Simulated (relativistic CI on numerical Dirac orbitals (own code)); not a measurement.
**Radial parameters of Bk24+**

Method of calculation: Dirac-Coulomb-Breit CI, separate exchange-only KLI orbitals for each configuration, QED by a radiative potential, unscaled Slater integrals (own radial code, finite nucleus).

Slater integrals F^k, G^k are unscaled and averaged over j, outside the closed core [Kr] 4d10 4f14; ζ comes from projecting the Hamiltonian with its Breit term on Σ l·s of the shell.

- 5s2 5p6 5d5: F^2(5d,5d) = 148760, F^4(5d,5d) = 102870, ζ(5d) = 47852 cm⁻¹; <r>(5d) = 0.7034, <r^2>(5d) = 0.5557 (bohr units).
- 5s2 5p6 5d4 5f: F^2(5d,5d) = 148810, F^4(5d,5d) = 102900, ζ(5d) = 48057, F^2(5d,5f) = 137810, F^4(5d,5f) = 93993, G^1(5d,5f) = 170760, G^3(5d,5f) = 109410, G^5(5d,5f) = 79882, ζ(5f) = 7295.7 cm⁻¹; <r>(5d) = 0.7029, <r^2>(5d) = 0.555, <r>(5f) = 0.7788, <r^2>(5f) = 0.6871 (bohr units).
- 5s2 5p5 5d6: ζ(5p) = 475830, F^2(5d,5d) = 148850, F^4(5d,5d) = 102930, F^2(5p,5d) = 154120, G^1(5p,5d) = 190820, G^3(5p,5d) = 121930, ζ(5d) = 48081 cm⁻¹; <r>(5p) = 0.6366, <r^2>(5p) = 0.4538, <r>(5d) = 0.7028, <r^2>(5d) = 0.5548 (bohr units).

Problem. Give the Racah parameters of the d shell in 5s2 5p6 5d5.

Solution. B = F²/49 − 5F⁴/441 = 1870 cm⁻¹ and C = 35F⁴/441 = 8164 cm⁻¹.

Averages of the first 10 configurations, taken without configuration mixing, which lowers the lowest level and can move excited configurations by several eV; other configurations of the list can lie among them:

```
     Configuration  Parity  States  Average energy above the lowest level (eV)
       5s2 5p6 5d5    even     252                                        31.6
    5s2 5p6 5d4 5f     odd    2940                                       182.0
       5s2 5p5 5d6     odd    1260                                       191.3
    5s2 5p6 5d4 6p     odd    1260                                       237.0
 5s2 5p6 5d3 5f 6s     odd    3360                                       332.3
 5s2 5p6 5d3 6s 6p     odd    1440                                       387.5
   5s2 5p6 5d3 6s2    even     120                                       332.9
5s2 5p6 5d2 5f 6s2     odd     630                                       486.2
5s2 5p6 5d2 6s2 6p     odd     270                                       541.6
           5p6 5d7    even     120                                       636.6
```

Timing: the calculation behind this took 1 s (wall time) on one thread of Intel Xeon 6975P-C (Granite Rapids). The host was shared with other jobs, which can slow a run.
